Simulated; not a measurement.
Consider the redistribution: `C#C[SiH2][SiH2]C` + `BC([SiH3])[SiH2]F` → `C[SiH2][SiH2][SiH2]F` + `BC([SiH3])C#C`.

Program: an electronic-structure code. Geometries: PBE0-D4/def2-TZVP. ΔE: electronic, gas phase. CCSD(T)/CBS adds triple-zeta CCSD(T) − MP2 to the extrapolated MP2 energy (def2 sets, frozen cores). Functionals use def2-TZVPP. One conformer a species, not always the lowest.

```json
{"species": "`C#C[SiH2][SiH2]C`", "PBE0-D4 energy (Eh)": "-697.73541"}
{"species": "`BC([SiH3])[SiH2]F`", "PBE0-D4 energy (Eh)": "-746.31057"}
{"species": "`C[SiH2][SiH2][SiH2]F`", "PBE0-D4 energy (Eh)": "-1011.48840"}
{"species": "`BC([SiH3])C#C`", "PBE0-D4 energy (Eh)": "-432.53273"}
```

Problem. Work out ΔE.

Solution. ΔE = (-1011.48840) + (-432.53273) − (-697.73541) − (-746.31057) = 0.02485 Eh = +0.68 eV. CCSD(T)/CBS gives +0.86 eV.

Largest T1 diagnostic among the species: 0.013.

From PBE to PBE0 (25 % exact exchange), in def2-TZVPP and without D4, ΔE moves by +0.06 eV.

Wall-clock time of a run on species here: PBE0-D4/def2-TZVP vibrational analysis, 2.9 min. It ran on 4 threads (processor not recorded). Development build of the program.
